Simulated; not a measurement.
The numbers below are computed, except where a source is named.
Species: Hf+. Configuration: [Xe] 4f14 5d1 6s2 (the NIST ground configuration). Level of theory: scalar-relativistic Kohn-Sham, BLYP, spin-polarised, spherical densities, finite nucleus; open shells are filled with parallel spins first (spin-orbit coupling, left out, can overturn this in heavy ions); Fermi nuclear charge, rms radius 5.347 fm (a radial shooting solver on a logarithmic mesh with Libxc functionals).

Normalised radial functions P(r) = r R(r), r in bohr:

| r | 5p up | 4f up | 5d up |
|---|---|---|---|
| 0.001735 | 0.0037 | 0.0000 | 0.0000 |
| 0.00202 | 0.0048 | 0.0000 | 0.0000 |
| 0.002352 | 0.0062 | 0.0000 | 0.0000 |
| 0.002738 | 0.0080 | 0.0000 | 0.0001 |
| 0.003187 | 0.0103 | 0.0000 | 0.0001 |
| 0.003711 | 0.0132 | 0.0000 | 0.0001 |
| 0.00432 | 0.0169 | 0.0000 | 0.0002 |
| 0.005029 | 0.0217 | 0.0000 | 0.0003 |
| 0.005854 | 0.0277 | 0.0000 | 0.0004 |
| 0.006815 | 0.0352 | 0.0000 | 0.0007 |
| 0.007934 | 0.0445 | 0.0000 | 0.0010 |
| 0.009237 | 0.0560 | 0.0001 | 0.0015 |
| 0.01075 | 0.0700 | 0.0001 | 0.0022 |
| 0.01252 | 0.0866 | 0.0002 | 0.0033 |
| 0.01457 | 0.1061 | 0.0003 | 0.0049 |
| 0.01697 | 0.1282 | 0.0005 | 0.0072 |
| 0.01975 | 0.1525 | 0.0008 | 0.0105 |
| 0.02299 | 0.1778 | 0.0014 | 0.0152 |
| 0.02677 | 0.2024 | 0.0024 | 0.0217 |
| 0.03116 | 0.2235 | 0.0040 | 0.0306 |
| 0.03628 | 0.2373 | 0.0068 | 0.0423 |
| 0.04223 | 0.2391 | 0.0112 | 0.0576 |
| 0.04916 | 0.2236 | 0.0183 | 0.0767 |
| 0.05724 | 0.1859 | 0.0295 | 0.0996 |
| 0.06663 | 0.1230 | 0.0467 | 0.1254 |
| 0.07757 | 0.0353 | 0.0725 | 0.1523 |
| 0.0903 | -0.0712 | 0.1101 | 0.1769 |
| 0.1051 | -0.1830 | 0.1633 | 0.1944 |
| 0.1224 | -0.2797 | 0.2359 | 0.1987 |
| 0.1425 | -0.3361 | 0.3309 | 0.1832 |
| 0.1659 | -0.3277 | 0.4493 | 0.1427 |
| 0.1931 | -0.2400 | 0.5890 | 0.0753 |
| 0.2248 | -0.0768 | 0.7432 | -0.0150 |
| 0.2617 | 0.1333 | 0.9000 | -0.1172 |
| 0.3047 | 0.3396 | 1.0433 | -0.2133 |
| 0.3547 | 0.4803 | 1.1555 | -0.2820 |
| 0.4129 | 0.5022 | 1.2202 | -0.3037 |
| 0.4807 | 0.3808 | 1.2279 | -0.2660 |
| 0.5596 | 0.1315 | 1.1790 | -0.1689 |
| 0.6514 | -0.1946 | 1.0825 | -0.0236 |
| 0.7584 | -0.5276 | 0.9524 | 0.1501 |
| 0.8829 | -0.7996 | 0.8041 | 0.3287 |
| 1.028 | -0.9626 | 0.6519 | 0.4899 |
| 1.197 | -0.9985 | 0.5070 | 0.6155 |
| 1.393 | -0.9196 | 0.3776 | 0.6941 |
| 1.622 | -0.7617 | 0.2685 | 0.7221 |
| 1.888 | -0.5697 | 0.1817 | 0.7028 |
| 2.198 | -0.3841 | 0.1164 | 0.6442 |
| 2.559 | -0.2321 | 0.0701 | 0.5573 |
| 2.979 | -0.1243 | 0.0393 | 0.4537 |
| 3.467 | -0.0582 | 0.0202 | 0.3455 |
| 4.037 | -0.0233 | 0.0094 | 0.2440 |
| 4.699 | -0.0079 | 0.0039 | 0.1583 |
| 5.471 | -0.0022 | 0.0014 | 0.0929 |
| 6.369 | -0.0005 | 0.0004 | 0.0485 |
| 7.414 | -0.0001 | 0.0001 | 0.0221 |
| 8.632 | 0.0000 | 0.0000 | 0.0086 |
| 10.05 | 0.0000 | 0.0000 | 0.0028 |

5p up: eigenvalue -44.723 eV, 3 radial nodes at r = 0.0818, 0.238, 0.596 bohr, <r> = 1.34 bohr, 90 % of the charge inside 1.96 bohr. 4f up: eigenvalue -25.911 eV, 0 radial nodes, <r> = 0.677 bohr, 90 % of the charge inside 1.15 bohr. 5d up: eigenvalue -10.818 eV, 2 radial nodes at r = 0.220, 0.666 bohr, <r> = 2.16 bohr, 90 % of the charge inside 3.42 bohr.

Time and hardware: the run behind this needed 0.34 s of wall time on one thread (processor not recorded).
